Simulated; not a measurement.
**Ligand exchange: GeH3(CH3) + CHF2I → GeH3I + C2H4F2**

Species: GeH3(CH3) (methyl germane), singlet; CHF2I (difluoroiodomethane) `FC(F)I`, singlet; GeH3I `[GeH3][I]`, singlet; C2H4F2 (1,1-difluoroethane) `CC(F)F`, singlet. The partners trade CH3 for I: Ge–CH3 and C–I bonds give way to Ge–I and C–CH3.

Shapes, held fixed at every level: PBE0-D4/def2-TZVP. Programs: an electronic-structure code. The zero-point and thermal change to 298 K, harmonic and unscaled (PBE0-D4/def2-TZVP), is +5.8 kJ/mol.

(1) Estimate ΔH(298 K) of this reaction.

Results:

(1) The highest level, CCSD(T)/def2-TZVPP, gives ΔH(298 K) = -131.0 kJ/mol; the levels span -140.3 to -120.8. The column of differences is taken from that level and isn't an error. No measured value is set beside it here. For atoms past krypton def2 sets carry core potentials with scalar relativity. Relativity is left out for Ge unless named. Correlated rows may include outer-core shells of Ge, I, which these sets cover unevenly. Core time is wall time times threads, on shared x86 and Arm servers, and rough.

| level | kind | ΔH(298 K) (kJ/mol) | less CCSD(T)/def2-TZVPP | core time (sum over the molecules) |
| --- | --- | --- | --- | --- |
| PBE-D4/def2-TZVPP | GGA | -120.8 | +10.2 | 15 s |
| r2SCAN-D4/def2-TZVPP | meta-GGA | -129.6 | +1.4 | 27 s |
| B3LYP-D4/def2-TZVPP | global hybrid | -130.7 | +0.3 | 23 s |
| PBE0-D4/def2-TZVPP | global hybrid | -134.8 | -3.8 | 18 s |
| r2SCAN0-D4/def2-TZVPP | global hybrid | -140.3 | -9.3 | 28 s |
| wB97M-V/def2-TZVPP | range-separated hybrid | -135.3 | -4.3 | 62 s |
| CCSD/def2-TZVPP | coupled cluster or CI | -136.5 | -5.5 | – |
| CCSD(T)/def2-TZVPP | coupled cluster or CI | -131.0 | 0.0 | 5.1 min |

Run times: 32 timed runs behind this (inputs of 5 to 8 atoms) needed 0.7 to 87 s of wall time each (median 4 s), on 2 to 4 threads of Intel Xeon Platinum 8488C (where recorded). Of these: PBE-D4/def2-TZVPP single point (4 runs), 0.7 to 2.6 s each; B3LYP-D4/def2-TZVPP single point (4 runs), 1.2 to 4.1 s each; wB97M-V/def2-TZVPP single point (4 runs), 4.5 to 9 s each; PBE0-D4/def2-TZVP vibrational analysis (4 runs), 13 to 87 s each. The times give a sense of scale, and aren't a controlled comparison. Some hosts were shared, and the program was a development build.
